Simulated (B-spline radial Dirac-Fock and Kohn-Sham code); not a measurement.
3p3/2 emission of Bk⁴⁺

System: berkelium as Bk⁴⁺, configuration [Rn] 5f7, inside a Watson sphere of charge -4 and radius 2.2 Å (a model of the Madelung potential; inside it an electron's potential energy is raised by 26.2 eV).

Input file task.json (cfg lists n, l and occupation; rrms is the nuclear radius in fm):

```json
{"items": [{
  "Z": 97,
  "q": 4,
  "cfg": [[1, 0, 2], [2, 0, 2], [2, 1, 6], [3, 0, 2], [3, 1, 6], [3, 2, 10], [4, 0, 2], [4, 1, 6], [4, 2, 10], [4, 3, 14], [5, 0, 2], [5, 1, 6], [5, 2, 10], [5, 3, 7], [6, 0, 2], [6, 1, 6]],
  "A": 247,
  "rrms": 5.8153,
  "watson": [-4, 2.2],
  "do": ["binding", "quiet", "decay"],
  "holes": ["K", "L1", "L2", "L3", "M1", "M2", "M3", "M4", "M5", "N1", "N2", "N3", "N4", "N5", "N6", "N7"]
}]}
```

Command: `python xray_run.py task.json out`

Method: a relativistic independent-particle model: LDA orbitals of the hole state, radiative multipoles to third order, Auger rates from the Coulomb interaction with a continuum orbital, Dirac-Fock energies. Computed with a radial atomic solver.

```tsv
line	multipole	energy (eV)	rate (s⁻¹)	share (%)
M3-M4	E1	630.0	2.73e+11	0.0930
M3-M5	E1	855.6	6.62e+12	2.25
M3-N1	E1	3230.1	4.59e+13	15.6
M3-N2	E2	3416.9	1.67e+11	0.0568
M3-N3	E2	3730.8	1.42e+11	0.0483
M3-N4	E1	4025.8	2.14e+13	7.28
Mγ (M3-N5)	E1	4082.4	1.58e+14	53.8
M3-N6	E2	4472.7	4.35e+11	0.148
M3-N7	E2	4487.5	2.59e+12	0.882
M3-O1	E1	4580.7	1.21e+13	4.13
M3-O4	E1	4852.2	5.01e+12	1.71
M3-O5	E1	4864.1	3.80e+13	12.9
M3-P1	E1	4933.2	2.62e+12	0.894
M3-O7	E2	4988.1	1.22e+11	0.0416
```

The listed lines hold 100.0 % of the radiative rate. The radiative width is 0.193 eV in the length form and 0.192 eV in the velocity form; the two differ because the transition energies are not eigenvalue differences of the potential that gave the orbitals.
